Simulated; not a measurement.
The numbers below are computed, except where a source is named.
Fl, configuration [Rn] 5f14 6d10 7s1.5 7p2 7d0.5 (fractional occupations, a model configuration).

Code: a radial shooting solver on a logarithmic mesh with Libxc functionals. Model: Dirac Kohn-Sham, LDA (Slater exchange, Perdew-Wang correlation), spin-unpolarised, spherical densities, point nucleus; open shells fill j = l - 1/2 first.

Energy parts (eV):
| part | energy |
|---|---|
| total | -1358830.49 |
| kinetic | 2045573.82 |
| electron-nucleus | -3864728.65 |
| Hartree | 479602.87 |
| exchange-correlation | -19278.53 |

Orbitals (lengths in bohr, moments of r in powers of bohr; r(90%) holds 90 % of the orbital's charge):
orbital  occ.  eigenvalue (eV)  r(90%)       <r>      <r^2>
1s1/2       2        -202824.7  0.0180  0.009367  0.0001295
2s1/2       2        -41610.18  0.0626   0.03851   0.001837
2p1/2       2        -40298.15  0.0528   0.02984   0.001182
2p3/2       4        -28204.65  0.0713   0.04371   0.002336
3s1/2       2        -11185.39   0.153    0.1027    0.01227
3p1/2       2        -10611.70   0.146   0.09509    0.01074
3p3/2       4        -7675.393   0.180    0.1198    0.01676
3d3/2       4        -6889.899   0.159    0.1020    0.01223
3d5/2       6        -6404.605   0.167    0.1086    0.01374
4s1/2       2        -3223.712   0.317    0.2207    0.05528
4p1/2       2        -2955.016   0.315    0.2167    0.05379
4p3/2       4        -2113.199   0.377    0.2618    0.07794
4d3/2       4        -1729.929   0.373    0.2529    0.07369
4d5/2       6        -1598.095   0.389    0.2645    0.08042
4f5/2       6        -1095.391   0.370    0.2435    0.06839
4f7/2       8        -1056.367   0.378    0.2490    0.07132
5s1/2       2        -854.2344   0.613    0.4353     0.2123
5p1/2       2        -735.7526   0.628    0.4428     0.2207
5p3/2       4        -490.5436   0.751    0.5305     0.3160
5d3/2       4        -328.3015   0.804    0.5586     0.3536
5d5/2       6        -294.4241   0.841    0.5841     0.3863
5f5/2       6        -101.9501    1.00    0.6672     0.5160
5f7/2       8         -94.5751    1.02    0.6831     0.5410
6s1/2       2        -164.5461    1.24    0.8805     0.8634
6p1/2       2        -121.4505    1.33    0.9379     0.9835
6p3/2       4         -68.1105    1.66     1.167      1.524
6d3/2       4         -20.8122    2.21     1.489      2.546
6d5/2       6         -16.4776    2.41     1.605      2.973
7s1/2     1.5         -17.0128    3.13     2.160      5.251
7p1/2       2          -8.1094    3.97     2.664      8.122
7p3/2       0          -3.7440    5.71     3.766      16.43
7d3/2     0.5          -0.4457    21.5     14.50      238.8
7d5/2       0          -0.4392    21.7     14.74      245.3

The highest occupied level is 7d3/2 at -0.446 eV. The configuration is held as typed, so some empty levels lie below it. The density falls to 0.001 e/bohr^3 at r = 4.32 bohr. Summed over all electrons, <r^2> = 197.2 bohr^2, which gives a Langevin (diamagnetic) susceptibility term of -156 x 10^-6 cm^3/mol.

Run on one thread of a shared host, so times are rough (Arm Neoverse N1): 0.36 s of CPU time, 0.36 s wall, 16 iterations on 2728 mesh points.
